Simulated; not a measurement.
Relative stability

The two ends of one reaction step of CH5AlF2O, singlet (PBE0-D4/def2-TZVP).

A:

Al1  (-0.417, -1.081, 0.430)
C2  (0.887, 0.975, -0.528)
F3  (0.346, -2.011, -0.685)
F4  (0.213, -1.010, 1.950)
H5  (-0.173, 0.823, -0.774)
O6  (-2.005, -0.604, 0.130)
H7  (1.208, 0.524, 0.420)
H8  (1.502, 0.588, -1.337)
H9  (1.018, 2.050, -0.412)
H10  (-2.579, -0.253, 0.807)
(Å)

B:

```csv
atom,x (Å),y (Å),z (Å)
Al1,0.1496,-0.7655,0.3115
C2,1.2186,0.7362,-0.3039
F3,0.3273,-2.2299,-0.4446
F4,-0.2768,-0.8655,1.9264
H5,-1.8578,0.5298,-0.6663
O6,-1.7097,-0.2851,-0.1759
H7,2.2761,0.5743,-0.0739
H8,1.1571,0.8720,-1.3885
H9,0.9349,1.6803,0.1711
H10,-2.2192,-0.2469,0.6440
```

Basis: def2-TZVPP; cores frozen in the correlated methods. B3LYP uses VWN-RPA correlation.

Problem. Which structure is lower at CCSD(T), and by how much? (To be estimated.)

Solution. By the calculation: A, by 43.7 kJ/mol (electronic energy, against the other). By their contacts, A is a complex of AlHOF₂ ([OH][Al]([F])[F]) + CH₄ and B is CH₅AlF₂O ([CH3][Al]([OH2])([F])[F]).

All methods give the same order:

```json
{"method": "SPW92", "E(B) − E(A) (kJ/mol)": "32.8"}
{"method": "PBE-D4", "E(B) − E(A) (kJ/mol)": "41.2"}
{"method": "BLYP-D4", "E(B) − E(A) (kJ/mol)": "49.4"}
{"method": "r2SCAN-D4", "E(B) − E(A) (kJ/mol)": "45.1"}
{"method": "B97M-V", "E(B) − E(A) (kJ/mol)": "43.7"}
{"method": "PBE0-D4", "E(B) − E(A) (kJ/mol)": "38.0"}
{"method": "B3LYP-D4", "E(B) − E(A) (kJ/mol)": "46.0"}
{"method": "r2SCAN0-D4", "E(B) − E(A) (kJ/mol)": "41.6"}
{"method": "BHLYP-D4", "E(B) − E(A) (kJ/mol)": "43.5"}
{"method": "CAM-B3LYP-D4", "E(B) − E(A) (kJ/mol)": "43.6"}
{"method": "wB97X-V", "E(B) − E(A) (kJ/mol)": "42.0"}
{"method": "wB97M-V", "E(B) − E(A) (kJ/mol)": "40.9"}
{"method": "B2PLYP", "E(B) − E(A) (kJ/mol)": "46.8"}
{"method": "PBE-QIDH", "E(B) − E(A) (kJ/mol)": "40.0"}
{"method": "RPA on PBE", "E(B) − E(A) (kJ/mol)": "44.1"}
{"method": "HF", "E(B) − E(A) (kJ/mol)": "46.1"}
{"method": "MP2", "E(B) − E(A) (kJ/mol)": "46.8"}
{"method": "CCSD", "E(B) − E(A) (kJ/mol)": "43.7"}
{"method": "CCSD(T)", "E(B) − E(A) (kJ/mol)": "43.7"}
```

No T1 diagnostic of these runs exceeds 0.012.

Labels in which every atom is bracketed show which atoms are joined, not bond orders.

For scale, one of the runs: CCSD(T)/def2-TZVPP, 236 basis functions, launched by `dft run in.yaml --threads 4 --pin off --events-out ev --progress --plain --max-ram 9574MiB`. Time: 3.1 min of wall clock on 4 CPU threads of an Intel Xeon; the host was shared. Peak host memory: 4.6 GiB.
